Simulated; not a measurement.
Q: No+, 101 electrons, occupied as [Rn] 5f14 7s1. Method: Dirac Kohn-Sham, exchange-only LDA, spin-unpolarised, spherical densities, finite nucleus; Fermi nuclear charge, rms radius 5.9 fm; computed with a radial shooting solver on a logarithmic mesh with Libxc functionals. Some entries of the table are withheld. Estimate them.

orbital  occ.  eigenvalue (eV)  r(max) (bohr)
1s1/2       2        -149365.4       0.006643
2s1/2       2        -29061.13        0.04117
2p1/2       2              (1)            (2)
2p3/2       4              (3)            (4)
3s1/2       2        -7568.076         0.1170
3p1/2       2        -7153.227         0.1074
3p3/2       4        -5620.818         0.1277
3d3/2       4        -4965.541        0.09728
3d5/2       6        -4675.600         0.1025
4s1/2       2              (5)         0.2593
4p1/2       2        -1842.614         0.2540
4p3/2       4        -1422.723         0.2922
4d3/2       4        -1113.889            (6)
4d5/2       6        -1040.229            (7)
4f5/2       6        -632.8204         0.2398
4f7/2       8        -612.1118         0.2443
5s1/2       2        -474.8781         0.5247
5p1/2       2        -392.6759         0.5338
5p3/2       4        -281.3895         0.6094
5d3/2       4        -161.1088         0.6421
5d5/2       6        -144.7974         0.6656
6s1/2       2         -69.1534          1.099
6p1/2       2         -44.5769            (8)
6p3/2       4         -28.0507            (9)
5f5/2       6         -12.6997         0.7785
5f7/2       8         -10.3662         0.7961
7s1/2       1          -9.1459          2.957
6d3/2       0          -5.6648          2.148
7p1/2       0             (10)          3.709
6d5/2       0          -5.0831          2.346
7p3/2       0             (11)          4.498

A: 
(1) 2p1/2 eigenvalue (eV): -28183.74
(2) 2p1/2 r(max) (bohr): 0.02831
(3) 2p3/2 eigenvalue (eV): -21704.65
(4) 2p3/2 r(max) (bohr): 0.03865
(5) 4s1/2 eigenvalue (eV): -2038.020
(6) 4d3/2 r(max) (bohr): 0.2785
(7) 4d5/2 r(max) (bohr): 0.2890
(8) 6p1/2 r(max) (bohr): 1.188
(9) 6p3/2 r(max) (bohr): 1.420
(10) 7p1/2 eigenvalue (eV): -5.5303
(11) 7p3/2 eigenvalue (eV): -4.3730

The run behind this needed 0.24 s (wall time) on one thread (processor not recorded).
